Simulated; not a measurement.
The cluster Si₃C, relaxed as a quintet with UKS r2SCAN-D4/def2-TZVP, starting from the r2SCAN-D4/def2-TZVP geometry of the neutral singlet. Force threshold 0.02 eV/Å.

The relaxation made no stability test and no search for a lower SCF solution. At r2SCAN-D4/def2-TZVP a triplet of charge 0 lies 2.07 eV below the quintet, each at its own geometry. The structure comes from a short search, and lower isomers may exist.

Start:

Cartesian coordinates in Å:
```
Si 1.3837 1.0699 0.5221
Si -0.7829 0.8600 -0.3253
Si 0.3429 -1.0208 0.5459
C -0.9437 -0.9091 -0.7427
```

```
step  energy (eV)  largest force component (eV/Å)  SCF passes
   1  -24661.0237                           0.467          27
   2  -24661.0439                           0.211          34
   3  -24661.0455                           0.135          36
   4  -24661.0514                           0.025          34
   5  -24661.0515                           0.007          22
```

Force components are those of the run's own axes.

End:

```xyz
4

Si    1.388    1.079    0.535
Si   -0.804    0.876   -0.359
Si    0.356   -1.061    0.539
C    -0.941   -0.894   -0.715
```

By distances, no bond broke or formed. The bond that changes most is Si2–Si3, from 2.36 to 2.43 Å (atoms count from 1).

No frequencies were taken in this run, so the end may be a saddle point.

It took 14 s on 4 threads of Arm Neoverse V2 on a shared host.
